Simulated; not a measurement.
Starting geometry of a relaxation: SiHF (intended: SMILES F[SiH]), every atom displaced at random, sigma 0.40 A.

```xyz
3

Si     0.2555    -0.3570     0.6919
H     -1.1315    -0.6579    -0.4927
F      0.8760     1.0148    -0.1992
```
Charge 0, spin multiplicity 1.

Level of theory: frozen-core CCSD(T)/def2-TZVP, restricted.

After 7 energy evaluations the energy has fallen by 16.9 kcal/mol and the intended bonds are there. Against the start: Newly counted as bonds: Si1–H2 (1.85 → 1.53 Å). The end point (Cs): minimum.

Final geometry:
```xyz
3

Si     0.1700    -0.3417     0.5800
H     -0.9766    -0.5890    -0.4009
F      0.8066     0.9307    -0.1791
```

The log notes that the restricted HF determinant, a minimum among restricted ones, is lowered by spin polarisation, as is common in HF with low-lying triplets, stretched bonds or diradicals. Bonds are judged by distance (1.2 times the sum of covalent radii, 1.32 for bridging hydrogen, 1.5 where pieces are held stiffly; atoms across a flat four-ring of two O, N, S or halogen bridges, and doubly bridged s-block atoms, are not joined).
